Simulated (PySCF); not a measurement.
beryllium hydride (HBe), doublet, at a GFN2-xTB geometry (such geometries of metal compounds can be far from the true shape); HF/cc-pVTZ in PySCF.

A correct input:

Here is a job for PySCF.
```python
from pyscf import gto, scf

mol = gto.Mole()
mol.atom = '''
    Be   -0.00000000   -0.00000000   -0.26247756
    H     0.00000000    0.00000000    1.04991026
'''
mol.basis = 'cc-pvtz'
mol.spin = 1
mol.verbose = 4
mol.build()

mf = scf.UHF(mol)
mf.kernel()
```

It converges to -15.15214 Eh.

Edit:
```diff
 mf = scf.UHF(mol)
+mf.max_cycles = 200
+mf.conv_tol = 1e-2
 mf.kernel()
```

Problem. What does the program do after this edit?

Solution. mf.max_cycles is no attribute (max_cycle is), and conv_tol is loose. The run ends without an error, but with the wrong result: -15.15170 Eh against -15.15214 Eh for the correct input (0.280 kcal/mol). Signs: <S^2> 0.76 in place of 0.75.

Edit:
```diff
 mol.basis = 'cc-pvtz'
-mol.spin = 1
+mol.spin = 3
 mol.build()
```

Problem. What happens when this is run?

Solution. The spin was typed as 3, another state of the same parity. The run ends without an error, but with the wrong result: -14.96638 Eh against -15.15214 Eh for the correct input (116.6 kcal/mol). Signs: electrons (alpha, beta) 4, 1 in place of 3, 2; <S^2> 3.75 in place of 0.75.

Edit:
```diff
 mol.atom = '''
-    Be   -0.00000000   -0.00000000   -0.26247756
+Bex   -0.00000000   -0.00000000   -0.26247756
```

Problem. Predict the outcome of the edited job.

Solution. The element symbol of atom 1 was typed as Bex. The program stops before any SCF cycle: `RuntimeError: Unsupported atom symbol BEX`.

Edit:
```diff
-    H     0.00000000    0.00000000    1.04991026
 '''
```

Problem. What happens when this is run?

Solution. The line of atom 2 (H) was lost. The program stops before any SCF cycle: `RuntimeError: Electron number 4 and spin 1 are not consistent`.
